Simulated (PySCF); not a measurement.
## A survey of ³³S NMR shifts

PySCF 2.14 calculation with structure optimised with GFN2-xTB and PBE0/pcSseg-1 with gauge-including orbitals; no solvent, one conformer, non-relativistic, equivalent nuclei averaged.

Shieldings were converted by a linear fit to measured shifts: ³³S (scatter 33.3 ppm rms vs sulfate, solution or neat liquid). A few per cent of atoms miss by over 2 rms, more outside the fitted compound classes.

**Question.** Give the ³³S shifts of `Cc1sccc1N[SiH3]`, `CS(=O)(=O)c1ccncc1`, `CN[SiH2]c1cccs1`.

**Answer.** 
```csv
compound,environment,δ (ppm)
Cc1sccc1N[SiH3],aromatic ring sulfur,-117
CS(=O)(=O)c1ccncc1,sulfone sulfur,-43
CN[SiH2]c1cccs1,aromatic ring sulfur,-70
```

**Question.** Match the shifts 611, -45, -102, -299, -399 ppm to `CS[C@@H]1CC[Si@H]1C#N`, `C=CC[C@H](C#N)S[SiH3]`, `CNc1ccsc1[SiH3]`, `CC(=S)[C@H]1C=C(C)C1`, `CS(=O)(=O)c1cccnc1`.

**Answer.** 611: CC(=S)[C@H]1C=C(C)C1 (thione sulfur); -45: CS(=O)(=O)c1cccnc1 (sulfone sulfur); -102: CNc1ccsc1[SiH3] (aromatic ring sulfur); -299: CS[C@@H]1CC[Si@H]1C#N (sulfide sulfur); -399: C=CC[C@H](C#N)S[SiH3] (sulfur bonded to C, Si).

Timing: 8 timed runs behind this (PBE0/pcSseg-1 NMR shielding; inputs of 17 to 18 atoms) took 26 to 53 s of wall time each (median 42 s), on one thread of various Arm Neoverse and Intel Xeon processors (where recorded). Some hosts were shared with other jobs.
